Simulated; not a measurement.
The same path of CH3F3Si + H2 (10 atoms, charge 0, multiplicity 1) was run twice with different band settings. Lost on the way: Si1–C2, H6–H7. Made: Si1–H7, C2–H6.

Computed with an electronic-structure code, UKS LDA/STO-3G.

Relaxed end points:

```xyz
10
Properties=species:S:1:pos:R:3
Si -0.958 0.215 0.221
C 0.134 -0.695 -0.986
F -1.733 -0.783 1.244
F -2.088 1.126 -0.515
F -0.085 1.250 1.157
H 2.182 0.674 1.321
H 1.451 0.867 1.272
H 0.834 -1.355 -0.454
H -0.463 -1.311 -1.673
H 0.725 0.011 -1.586
```

```xyz
10
Properties=species:S:1:pos:R:3
Si -1.088 0.726 1.254
C 1.152 -0.724 -1.216
F -2.131 -0.126 2.168
F -1.226 0.144 -0.280
F -1.609 2.267 1.214
H 1.905 -0.591 -0.430
H 0.290 0.614 1.729
H 1.102 -1.787 -1.483
H 0.149 -0.372 -0.856
H 1.456 -0.150 -2.100
```

Common settings: climbing image yes; spring 5.0 eV/Å²; optimiser quadratic models (default); start path through a guess of the saddle point; force threshold 0.05 eV/Å; iteration limit 60; end points relaxed.

| run | movable images |
| --- | --- |
| 1 | 9 |
| 2 | 1 |

What does each run give, and how far can it be trusted?

Run 1: converged after 36 iterations, highest image 4.353 eV above the first end. Neighbouring images differ by up to 3.2 eV, so the band resolves the path poorly. A vibrational analysis at the climbing image gives one clearly imaginary mode, 1944i cm⁻¹: a first-order saddle point.
Run 2: converged after 33 iterations, highest image 0.012 eV above the first end. The order of the stationary point at the top wasn't checked. A band with more images between the same ends climbed to 4.35 eV, so this one has probably stepped over the top. So few images can step over the top or miss a turn of the path.
The orbitals stay closed-shell, which can raise the energy where a bond breaks towards radicals; this wasn't checked here. Limits of this set-up: minimal basis.

Wall times: LDA/STO-3G relaxation (2 runs, 10 atoms), 6.1 to 29 s each; LDA/STO-3G vibrational analysis, 41 s; LDA/STO-3G path search (2 runs, 10 atoms), 29 s to 4.5 min each. They ran on one thread (processor not recorded). Launch command: `dft run input.yaml --threads 1 --pin off --max-ram 2048MiB --backend cpu --events-out ev --progress --plain --runs-dir out`. This isn't a like-for-like benchmark. The program was a development build.
